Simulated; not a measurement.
All-electron atom: the radium ion Ra12+ in [Xe] 4f14 5d8. Method: Dirac Kohn-Sham, LB94 model potential, spin-unpolarised, spherical densities, finite nucleus; open shells fill j = l - 1/2 first; Fermi nuclear charge, rms radius 5.7211 fm; computed with a radial shooting solver on a logarithmic mesh with Libxc functionals.

Unscreened Slater integrals over Kohn-Sham orbitals (cm^-1). Large and small components are both included.

integral,value
"F0(5d5/2,5d5/2)",208050
"F2(5d5/2,5d5/2)",111290
"F4(5d5/2,5d5/2)",76116
"F0(5d5/2,5d3/2)",210660
"F2(5d5/2,5d3/2)",112460
"G2(5d5/2,5d3/2)",112190
"G4(5d5/2,5d3/2)",76727
"F0(5d5/2,5p3/2)",221070
"F2(5d5/2,5p3/2)",116720
"G1(5d5/2,5p3/2)",146430
"G3(5d5/2,5p3/2)",92609
"F0(5d5/2,5p1/2)",229060
"G3(5d5/2,5p1/2)",85785
"F0(5d3/2,5d3/2)",213410
"F2(5d3/2,5d3/2)",113900
"F0(5d3/2,5p3/2)",224390
"F2(5d3/2,5p3/2)",119140
"G1(5d3/2,5p3/2)",150790
"G3(5d3/2,5p3/2)",95409
"F0(5d3/2,5p1/2)",232930
"G1(5d3/2,5p1/2)",143180
"F0(5p3/2,5p3/2)",237750
"F2(5p3/2,5p3/2)",128510
"F0(5p3/2,5p1/2)",248500
"G2(5p3/2,5p1/2)",128110
"F0(5p1/2,5p1/2)",261690

Time and hardware: the run behind this took 0.24 s (wall time) on one thread (processor not recorded).
